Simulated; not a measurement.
Reactions of C₂H₇FInNO, SMILES `C[N](C)[In]([OH])[F]`.

Program: an electronic-structure code. Geometries: PBE0-D4/def2-TZVP. ΔE: electronic, gas phase. CBS: MP2 limit from def2 TZ/QZ plus the TZ coupled-cluster correction, frozen cores. This one scheme is used for every species, atoms too. Open shells (•) are unrestricted, without spin–orbit coupling. Spin–orbit coupling would lower the free atoms: a little for C, F, O; strongly for In. def2 core potentials past Kr. Bonds to Ga, In are less sure, by a few kJ/mol each and by 10 to 20 or more in all where they break to atoms, as the def2 sets lack core-valence functions. Scalar relativity is left out up to krypton. Each species was taken in one conformer, which may not be the lowest.

Task: Order these by ΔE at CCSD(T)/CBS, lowest first. (Best estimate.)
A. `C[N](C)[In]([OH])[F]` + acetone → `[CH3][In]([OH])[F]` + dimethylacetamide
B. `C[N](C)[In]([OH])[F]` + NH₃ → `C[N](C)[In]([NH2])[OH]` + H–F
C. `C[N](C)[In]([OH])[F]` + HCl → `C[N](C)[In]([OH])[Cl]` + H–F
D. `C[N](C)[In]([OH])[F]` → 2 C• + F• + 7 H• + In• + N• + O•
E. `C[N](C)[In]([OH])[F]` + `[CH3][GaH][SH]` → `C[N](C)[InH][OH]` + `F[CH2][GaH][SH]`
F. `C[N](C)[In]([OH])[F]` → `[OH][In][F]`• + `C[N]C`•
G. `C[N](C)[In]([OH])[F]` + H–F → `[OH][In]([F])[F]` + dimethylamine
H. `C[N](C)[In]([OH])[F]` + `COB(F)O[SiH3]` → `C[N](C)[In]([OH])[O][SiH3]` + `COB(F)F`

Result: C (-0.66 eV), A (-0.50 eV), G (-0.28 eV), H (+0.01 eV), B (+0.55 eV), E (+1.76 eV), F (+2.72 eV), D (+47.98 eV).

Largest T1 diagnostic: 0.021, for `[OH][In][F]`•.

Wall-clock times of runs on species here (2 to 17 atoms): PBE0-D4/def2-TZVP relaxation (19 runs), 0.65 to 79 s each on 2 to 4 threads, plus one NVIDIA H100 GPU for 6 of the runs; PBE0-D4/def2-TZVP vibrational analysis (15 runs), 1.2 s to 5.4 min each on 2 to 4 threads, plus one NVIDIA H100 GPU for 3 of the runs. They ran on various AMD EPYC and Arm Neoverse processors (where recorded). Some hosts and some GPUs were shared, so the times are rough. The program was a development build.
